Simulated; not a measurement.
All-electron atom: Po4+ in [Xe] 4f14 5d9.75 6s2 7s0.25 (fractional occupations, a model configuration).

All-electron calculation, scalar-relativistic Kohn-Sham, B86b exchange with PBE correlation, spin-polarised, spherical densities, finite nucleus; open shells are filled with parallel spins first (spin-orbit coupling, left out, can overturn this in heavy ions); Fermi nuclear charge, rms radius 5.5628 fm. Program: a radial shooting solver on a logarithmic mesh with Libxc functionals.

Energy parts (hartree):
part                       energy
total                 -22183.2953
kinetic                25232.8365
electron-nucleus      -55370.8493
Hartree                 8357.5589
exchange-correlation    -402.8414

Orbitals (lengths in bohr, moments of r in powers of bohr):
| orbital | occ. | eigenvalue (hartree) | <1/r> | <r^2> |
|---|---|---|---|---|
| 1s up | 1 | -3427.323 | 105.2 | 0.0003356 |
| 1s down | 1 | -3427.323 | 105.2 | 0.0003356 |
| 2s up | 1 | -619.9568 | 24.73 | 0.005075 |
| 2s down | 1 | -619.9556 | 24.73 | 0.005075 |
| 2p up | 3 | -529.2847 | 21.54 | 0.004358 |
| 2p down | 3 | -529.2837 | 21.54 | 0.004358 |
| 3s up | 1 | -151.6947 | 9.162 | 0.03258 |
| 3s down | 1 | -151.6942 | 9.162 | 0.03258 |
| 3p up | 3 | -125.8655 | 8.242 | 0.03395 |
| 3p down | 3 | -125.8649 | 8.242 | 0.03395 |
| 3d up | 5 | -100.2656 | 7.719 | 0.02814 |
| 3d down | 5 | -100.2647 | 7.719 | 0.02814 |
| 4s up | 1 | -36.51755 | 3.958 | 0.1545 |
| 4s down | 1 | -36.51636 | 3.958 | 0.1545 |
| 4p up | 3 | -28.05165 | 3.546 | 0.1775 |
| 4p down | 3 | -28.05053 | 3.546 | 0.1775 |
| 4d up | 5 | -18.48062 | 3.193 | 0.1978 |
| 4d down | 5 | -18.47932 | 3.193 | 0.1978 |
| 4f up | 7 | -7.97516 | 2.815 | 0.2188 |
| 4f down | 7 | -7.97359 | 2.815 | 0.2187 |
| 5s up | 1 | -7.91126 | 1.694 | 0.7317 |
| 5s down | 1 | -7.90490 | 1.694 | 0.7314 |
| 5p up | 3 | -5.49640 | 1.457 | 0.9480 |
| 5p down | 3 | -5.48896 | 1.458 | 0.9477 |
| 5d up | 5 | -2.79067 | 1.137 | 1.511 |
| 5d down | 4.75 | -2.78267 | 1.137 | 1.512 |
| 6s up | 1 | -2.03780 | 0.6911 | 3.890 |
| 6s down | 1 | -2.03099 | 0.6916 | 3.881 |
| 7s up | 0.25 | -0.89460 | 0.3420 | 15.81 |

The highest occupied level is 7s up at -24.343 eV. The electron density at the nucleus is 3.489e+06 e/bohr^3 (large components only).

The run behind this took 0.31 s of wall time on one thread (processor not recorded).
